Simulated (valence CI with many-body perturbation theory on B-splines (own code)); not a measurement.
Cf58+: what the settings do

Computed by valence CI with perturbative core correlation (CI+MBPT): four valence electrons over a frozen Dirac-Fock core [Kr], radial functions for each j: 6 s, 6 p, 5 d, 5 f, 1 g, with the one-electron correlation potential Σ1, the two-electron term Σ2, the three-electron term Σ3, Breit, model QED; selected CI, second order for the rest, scaled by the run's own slope (own B-spline code, finite nucleus).

No measured spectrum was set against this ion. As an estimate, large intervals hold to a few tenths of a per cent, small ones and those within an open d or f shell to about a per cent. The list stops below the first excitations out of the core. Only levels of the ground parity were solved; by the run's estimate the other parity begins above the list, which can be wrong where configurations are misplaced.

The reference run has the lowest level (4d3/2^4) J=0 and an ionisation energy of 3748.43 eV. Its largest variational space holds 8595 state functions.

Levels are named by their leading jj configuration (3d3/2^4 stands for four electrons in 3d with j = 3/2), which in mixed levels can hold well under half, so a name can repeat and another be missing. Letters in brackets count levels of one name in rising energy.

Changed runs:
A. Breit term on → off
B. size limit of the variational space 10000 → 1500; natural orbitals for correlation on → off
C. screening of Σ1 on → off; hole-hole ladder in Σ2 on → off
D. box radius (bohr) 2.531 → 0.57 (bad on purpose)

Excitation energies of the reference run in cm⁻¹, and shifts in cm⁻¹:

```
                    Level  Reference       A      B      C       D
      (4d3/2^3 4d5/2) J=1     606181  +10639   -489  -2379        
      (4d3/2^3 4d5/2) J=4     665927  +14012   -263  -3547        
      (4d3/2^3 4d5/2) J=2     682598  +12119    -61  -1448        
      (4d3/2^3 4d5/2) J=3     696031  +12377    -40  -2188        
(4d3/2^2 4d5/2^2) J=2 [a]    1251260  +21434   -642  -3343        
(4d3/2^2 4d5/2^2) J=0 [a]    1254270  +20691   -633  -1889        
(4d3/2^2 4d5/2^2) J=4 [a]    1271260  +24029   -681  -4923        
(4d3/2^2 4d5/2^2) J=3 [a]    1277860  +22716   -620  -4155        
    (4d3/2^2 4d5/2^2) J=5    1297180  +25705   -594  -6175        
    (4d3/2^2 4d5/2^2) J=6    1314230  +27915   -564  -7371        
    (4d3/2^2 4d5/2^2) J=1    1321170  +21980   -239  -1696        
(4d3/2^2 4d5/2^2) J=3 [b]    1331890  +23506   -230  -2775        
   Ionisation energy (eV)    3748.43   +3.73  -0.17  -0.45  -36.47
```

A blank means that the level has no clear partner in that run.

Timing: 5 timed runs behind this took 19 to 31 s of wall time each (median 29 s), on one thread of Arm Neoverse V2. The hosts were shared with other jobs, which can slow a run.
